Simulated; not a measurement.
A set of 12 reactions (ligand exchange), with CCSD(T)/CBS values in kJ/mol:

| reaction | ΔE |
| --- | --- |
| `F[SiH](Cl)S[SiH2]Cl` + `[OH][GeH3]` → `F[SiH](Cl)[O][GeH3]` + `S[SiH2]Cl` | -76.8 |
| `[BH2][SnH2][OH]` + `N=C(N)F` → `BNC(=N)F` + `[OH][SnH3]` | -134.0 |
| `C[Si@@H](Cl)S[Si@@H](F)Cl` + `[OH][GeH3]` → `F[SiH](Cl)[O][GeH3]` + `C[SiH](S)Cl` | -70.7 |
| `[CH3][Al]([AlH2])[SiH3]` + `BN` → `B[NH][AlH2]` + `[CH3][AlH][SiH3]` | -77.9 |
| `F[CH]([AlH2])[SiH2][SiH3]` + `[CH3][AlH][OH]` → `[CH3][AlH][O][SiH2][SiH3]` + `F[CH2][AlH2]` | -107.6 |
| `BN([SiH3])[SiH3]` + `BNCC` → `BN(B)CC` + `[SiH3]N[SiH3]` | 26.0 |
| `N#[C][Ga]([F])[F]` + H₂Se → `[F][Ga]([F])[SeH]` + `C#N` | -80.0 |
| `[F][In]([F])[O]CC(F)(F)F` + CH₃SH → `C[S][In]([F])[F]` + `OCC(F)(F)F` | -57.9 |
| `[SiH3]C1(Cl)[SiH2][SiH2]1` + `BOCO` → `BOCO[SiH3]` + `ClC1[SiH2][SiH2]1` | -62.8 |
| `C[CH]([SiH3])[SnH3]` + `N=CCF` → `FC/C=N\[SiH3]` + `C[CH2][SnH3]` | -21.5 |
| `FC([SiH3])Br` + `[NH2][Sc]([OH])[O][SiH3]` → `[NH2][Sc]([O][SiH3])[O][SiH3]` + `FCBr` | -129.8 |
| `C[SiH](O)N[SiH2]O` + `BN` → `BN[SiH2]O` + `C[SiH](N)O` | 21.4 |

Isolated molecules relaxed with PBE0-D4/def2-TZVP; ΔE leaves out vibrations. CBS: MP2 limit from def2 TZ/QZ plus the TZ coupled-cluster correction, frozen cores. This one scheme is used for every species. Functionals use def2-TZVPP. B3LYP here is the variant with VWN-RPA as its local correlation; programs differ in this. Elements past krypton have def2 core potentials. For Br, Ga, Ge, In, Sc, Se, Sn outer-core shells are correlated without core-valence functions, which leaves a few kJ/mol of doubt a bond. Scalar relativity is left out up to krypton. Each species was taken in one conformer, which may not be the lowest. Close contacts that the SMILES don't draw, and that count in the energies: F···In 2.52 Å in `[F][In]([F])[O]CC(F)(F)F`; H···Si 1.61 Å in `[SiH3]C1(Cl)[SiH2][SiH2]1`; H···Si 1.61 Å in `ClC1[SiH2][SiH2]1`.

Q: Give the mean, mean absolute and largest difference (level minus CCSD(T)/CBS, kJ/mol) for: PBE-D4, PBE0-D4, B3LYP-D4, ωB97X-V, PBE, r2SCAN, HF/def2-TZVPP, MP2/def2-TZVPP, SCS-MP2/def2-TZVPP, HF/def2-QZVPP, MP2/def2-QZVPP, SCS-MP2/def2-QZVPP, MP2/CBS(def2), CCSD/CBS(def2). (Best estimate.)

A: The calculation gave: 
| level | mean | mean absolute | largest |
| --- | --- | --- | --- |
| PBE-D4 | 8.0 | 10.8 | 21.8 |
| PBE0-D4 | 4.2 | 7.4 | 16.9 |
| B3LYP-D4 | -2.0 | 3.6 | -9.6 |
| ωB97X-V | -0.2 | 1.9 | -5.0 |
| PBE | 5.8 | 9.2 | 22.4 |
| r2SCAN | 0.0 | 3.6 | -7.1 |
| HF/def2-TZVPP | -15.9 | 17.0 | -31.2 |
| MP2/def2-TZVPP | -1.5 | 3.1 | -10.6 |
| SCS-MP2/def2-TZVPP | -3.9 | 5.4 | -10.3 |
| HF/def2-QZVPP | -16.8 | 17.9 | -33.3 |
| MP2/def2-QZVPP | -1.5 | 2.8 | -11.7 |
| SCS-MP2/def2-QZVPP | -3.8 | 4.7 | -11.4 |
| MP2/CBS(def2) | -0.9 | 3.2 | -11.6 |
| CCSD/CBS(def2) | -2.4 | 2.7 | -5.0 |

The largest T1 diagnostic in the set is 0.016, for `C[S][In]([F])[F]` (customary mark 0.02).

CCSD(T)/CBS is a level of theory with its own doubt, and the functionals carry their triple-zeta basis error, so these figures describe this set and don't rank the functionals.

Wall times of runs on species here (3 to 15 atoms): PBE-D4/def2-TZVPP single point (45 runs), 0.35 to 9.5 s each on 2 to 4 threads, plus one NVIDIA H100 GPU for 7 of the runs; B3LYP-D4/def2-TZVPP single point (45 runs), 0.35 to 9.5 s each on 2 to 4 threads, plus one NVIDIA H100 GPU for 7 of the runs; wB97X-V/def2-TZVPP single point (45 runs), 0.85 to 15 s each on 2 to 4 threads, plus one NVIDIA H100 GPU for 7 of the runs; MP2/def2-QZVPP single point (36 runs), 3.7 to 41 s each on 2 to 4 threads, plus one NVIDIA H100 GPU for 7 of the runs; PBE0-D4/def2-TZVP relaxation (45 runs), 1.3 s to 2.1 min each on 2 to 4 threads, plus one NVIDIA H100 GPU for 8 of the runs; PBE0-D4/def2-TZVP vibrational analysis (35 runs), 3.6 s to 3.5 min each on 2 to 4 threads, plus one NVIDIA H100 GPU for 4 of the runs. They ran on various AMD EPYC, Arm Neoverse and Intel Xeon processors (where recorded). Some hosts and some GPUs were shared, and the program was a development build.
